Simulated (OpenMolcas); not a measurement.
**Pa3+ in Cs2NaYF6**

Pa3+ with its 6 nearest fluoride ions at 2.29 Å, on the Y site of Cs2NaYF6 (a = 9.075 Å, distance in the model lattice 2.178 Å). The rest of the host is ab initio model potentials to 7.6 Å, with orthogonalisation functions on the cations behind the ligands, and point charges beyond; the distance is set by hand and nothing relaxes. Ligand basis ANO-RCC-VDZP.

| Quantity | Value |
| --- | --- |
| Program | OpenMolcas |
| Method | CASSCF |
| Basis | ANO-RCC-VDZP [8s7p5d3f1g] |
| Scalar Hamiltonian | DKH2, point nucleus |
| Active space | 2 electrons in 7 orbitals (5f) |
| State averaging | 2S+1 = 3 even, 21 roots; 2S+1 = 1 even, 27 roots kept (CI in the orbitals of an earlier block) |
| Spin-orbit coupling | RASSI with atomic mean-field integrals over the reference wave functions |

The lowest spin-free states (labels of O, the rotations of Oh), above the lowest:

| State | Degeneracy | E (cm-1) | Free-ion L (%) |
| --- | --- | --- | --- |
| 3T1 | 3 | 0.0 | H (98) |
| 3T1 | 3 | 1847 | H (56) |
| 3T2 | 3 | 2501 | H (98) |
| 3E | 2 | 4050 | H (100) |
| 1A1 | 1 | 4929 | G (85) |
| 1E | 2 | 5485 | G (95) |
| 1T1 | 3 | 5622 | G (90) |
| 3T2 | 3 | 7471 | F (98) |
| 3T1 | 3 | 7878 | F (52) |
| 1T2 | 3 | 8582 | G (93) |
| 3A2 | 1 | 8759 | F (100) |
| 1T2 | 3 | 14442 | D (92) |
| 1E | 2 | 17918 | D (73) |
| 1A1 | 1 | 18198 | I (85) |
| 1T1 | 3 | 18475 | I (90) |
| 1T2 | 3 | 18569 | I (96) |
| 1A2 | 1 | 20797 | I (100) |
| 3T1 | 3 | 21729 | P (95) |
| 1T2 | 3 | 23122 | I (89) |
| 1E | 2 | 24952 | I (69) |

The lowest levels with spin-orbit coupling:

```
E (cm-1)  Degeneracy  Label      2S+1     J  |mJ| (%)
     0.0           1     A1         3  4.03    0 (58)
    1261           3     T1         3  4.12    1 (56)
    1906           2      E  3 (89 %)  3.90    2 (50)
    3372           3     T2         3  3.78    3 (49)
    5505           3     T2         3  4.68    1 (36)
    5658           2      E         3  4.07    2 (49)
    6077           3     T1         3  4.91    1 (32)
    7093           3     T1         3  4.50    3 (43)
    8028           1     A1  3 (62 %)  4.55    4 (51)
    8487           3     T2         3  3.56    1 (45)
    9188           2      E         3  4.75    0 (38)
    9710           2      E  3 (69 %)  4.67    2 (38)
    9721           3     T1  3 (79 %)  4.81    4 (32)
    9928           3     T2         3  5.22    1 (44)
   10567           1     A2         3  5.06    2 (81)
   10781           3     T2  3 (90 %)  4.61    1 (39)
   11367           2      E  3 (68 %)  4.43    2 (45)
   11438           3     T1  3 (71 %)  3.79    1 (34)
   12343           1     A2         3  4.32    2 (88)
   12745           3     T2  3 (61 %)  4.20    3 (50)
```

Powder χT (cm3 K/mol): 0.00272 at 2 K, 0.0136 at 10 K, 0.068 at 50 K, 0.136 at 100 K, 0.272 at 200 K, 0.409 at 300 K. The effective moment at 300 K is 2.828 √(χT) = 1.81 μB.

Hund's rules give f2 the level 3H4 with g = 0.800, so an isolated free-ion multiplet has χT = g² J(J+1) / 8 = 1.600 cm3 K/mol. The computed 0.409 at 300 K differs by -74 %, through the field's splitting, the mixing of terms and any other multiplet in reach.

Stevens parameters of the J = 4 multiplet, which is 3372 cm-1 wide (cm-1, z along the main axis): B40 = -9.498e-01, B44 = -4.702e+00, B60 = 2.155e-03, B64 = -6.155e-02.

Metal share of the active 5f orbitals (Löwdin): 96, 96, 96, 98, 98, 98, 100 %; Mulliken charge of the metal 2.24.

Without dynamic correlation the ligand-field splitting of an f shell can come out too small, at times by half. The first state left out of the spin-orbit step lies near 45000 cm-1 above the lowest spin-free state of the reference (among the parities and spins computed), and the lists stop at four fifths of that energy or lower. No measured value stands beside these numbers; the geometry was set by hand and not optimised.

The RASSCF and RASSI steps took 34 s on 1 thread of Arm Neoverse V2, with other jobs on the host; the integral step is not counted.
